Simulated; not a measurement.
All-electron atom: Lr III in [Xe] 4f14 5d10 5f14 6s1 6p6 7s1 6d1 (not the ground configuration).

Calculated with a radial shooting solver on a logarithmic mesh with Libxc functionals: Dirac Kohn-Sham, exchange-only B88, spin-unpolarised, spherical densities, finite nucleus; open shells fill j = l - 1/2 first; Fermi nuclear charge, rms radius 5.95 fm (estimated from 0.836 A^(1/3) + 0.57 fm).

Energy parts (hartree):
part                    energy
total              -37719.0015
kinetic             49646.9663
electron-nucleus  -100526.6791
Hartree             13750.2035
exchange             -589.4923

Orbitals (lengths in bohr, moments of r in powers of bohr; r(max) is where P^2 peaks):
orbital  occ.  eigenvalue (hartree)       <r^4>    r(max)  small-component weight
1s1/2       2             -5633.058   1.047e-07  0.006496                1.67e-01
2s1/2       2             -1101.045  0.00001331   0.04045                4.03e-02
2p1/2       2             -1068.110   7.269e-06   0.02771                4.06e-02
2p3/2       4             -817.0487  0.00001720   0.03820                3.25e-02
3s1/2       2             -288.0371   0.0004736    0.1151                1.40e-02
3p1/2       2             -272.4527   0.0003908    0.1056                1.41e-02
3p3/2       4             -212.9271   0.0007286    0.1261                1.16e-02
3d3/2       4             -188.4353   0.0004473   0.09606                1.15e-02
3d5/2       6             -177.2779   0.0005292    0.1013                1.10e-02
4s1/2       2             -78.48790    0.009121    0.2550                5.32e-03
4p1/2       2             -71.11888    0.008986    0.2498                5.23e-03
4p3/2       4             -54.74754     0.01552    0.2882                4.30e-03
4d3/2       4             -43.15354     0.01527    0.2746                4.08e-03
4d5/2       6             -40.30119     0.01758    0.2850                3.87e-03
4f5/2       6             -25.02167     0.01575    0.2364                3.53e-03
4f7/2       8             -24.21553     0.01683    0.2408                3.44e-03
5s1/2       2             -18.89933      0.1442    0.5156                1.89e-03
5p1/2       2             -15.78567      0.1639    0.5243                1.79e-03
5p3/2       4             -11.43345      0.2876    0.5998                1.42e-03
5d3/2       4              -6.88325      0.4282    0.6308                1.19e-03
5d5/2       6              -6.24592      0.5033    0.6539                1.12e-03
5f5/2       6              -1.18676       2.448    0.7546                6.50e-04
5f7/2       8              -1.08685       2.851    0.7708                6.17e-04
6s1/2       1              -3.27597       3.339     1.071                4.70e-04
6p1/2       2              -2.31350       5.138     1.151                3.84e-04
6p3/2       4              -1.60813       11.02     1.366                2.62e-04
6d3/2       1              -0.61903       59.70     1.820                1.16e-04
6d5/2       0              -0.57546       75.01     1.930                1.02e-04
7s1/2       1              -0.67685       135.9     2.628                7.28e-05

The highest occupied level is 6d3/2 at -16.845 eV. The density falls to 0.001 e/bohr^3 at r = 4.15 bohr. The electron density at the nucleus is 1.574e+07 e/bohr^3.

Cost: the calculation behind this took 0.23 s of wall time on one thread (processor not recorded).
